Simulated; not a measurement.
Mulliken charges of CH$_{4}$O$_{2}$SSi, SMILES `O=C(S)O[SiH3]` from ωB97M-V/def2-TZVPP (PBE0-D4/def2-TZVP geometry).

```
atom   x (Å)   y (Å)   z (Å)  charge (e)
  O1   0.717  -1.654   0.103      -0.320
  C2   1.052  -0.508  -0.012       0.323
  S3   2.746  -0.037  -0.137      -0.057
  O4   0.199   0.515  -0.056      -0.349
 Si5  -1.453   0.130   0.060       0.303
  H6   2.516   1.281  -0.237       0.125
  H7  -1.859  -0.721  -1.078      -0.005
  H8  -2.093   1.461  -0.020      -0.016
  H9  -1.735  -0.514   1.360      -0.005
```

**Question.** By hand: the dipole of these point charges (1 e Å = 4.8032 D).

**Answer.** Σ q r = (-0.190, 0.370, -0.022) e Å, of length 0.417 e Å = 2.00 D.

**Question.** How does the dipole of the full density compare? (Estimate.)

**Answer.** Computed: (-0.112, 0.473, -0.035) e Å, 2.34 D; the point charges give 0.85 times that, at 14° from its direction.

Point charges leave out the atoms' own dipoles, such as those of lone pairs, and Mulliken's split depends on the basis, so the close match here is no proof of good charges.

Wall times of runs on this molecule (9 atoms): PBE0-D4/def2-TZVPP single point, 2.4 s; B97M-V/def2-TZVPP single point, 6.5 s; PBE0-D4/def2-TZVP relaxation, 23 s; PBE0-D4/def2-TZVP vibrational analysis, 92 s. They ran on 4 threads of Arm Neoverse V2. The hosts were shared, so the times are rough. The program was a development build.
